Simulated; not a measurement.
All-electron atom: S in [Ne] 3s2 3p3.5 4p0.5 (fractional occupations, a model configuration).

Calculated with a radial shooting solver on a logarithmic mesh with Libxc functionals: Dirac Kohn-Sham, LDA (Slater exchange, Perdew-Zunger correlation), spin-unpolarised, spherical densities, finite nucleus; open shells are shared between the two j in proportion to 2j + 1; Fermi nuclear charge, rms radius 3.2611 fm.

Energy parts (hartree):
total: -397.68003
kinetic: 399.11667
electron-nucleus: -947.68072
Hartree: 174.96836
exchange-correlation: -24.08435

Orbitals (lengths in bohr, moments of r in powers of bohr; <r^-3> diverges for s and p1/2; r(max) is where P^2 peaks):
| orbital | occ. | eigenvalue (hartree) | <1/r> | <r^-3> | r(max) | small-component weight |
|---|---|---|---|---|---|---|
| 1s1/2 | 2 | -88.23516 | 15.62 | - | 0.06347 | 3.22e-03 |
| 2s1/2 | 2 | -7.88992 | 3.058 | - | 0.3894 | 4.89e-04 |
| 2p1/2 | 2 | -5.92647 | 2.970 | - | 0.3242 | 4.70e-04 |
| 2p3/2 | 4 | -5.88015 | 2.950 | 80.55 | 0.3260 | 4.67e-04 |
| 3s1/2 | 2 | -0.75830 | 0.8305 | - | 1.397 | 7.65e-05 |
| 3p1/2 | 1.16667 | -0.37661 | 0.6920 | - | 1.568 | 5.62e-05 |
| 3p3/2 | 2.33333 | -0.37318 | 0.6885 | 6.015 | 1.574 | 5.58e-05 |
| 4p1/2 | 0.166667 | -0.03032 | 0.1302 | - | 8.262 | 2.63e-06 |
| 4p3/2 | 0.333333 | -0.03021 | 0.1299 | 0.1826 | 8.285 | 2.61e-06 |

The highest occupied level is 4p3/2 at -0.822 eV. The density falls to 0.001 e/bohr^3 at r = 3.93 bohr.

Time and hardware: the run behind this needed 0.09 s of wall time on one thread (processor not recorded).
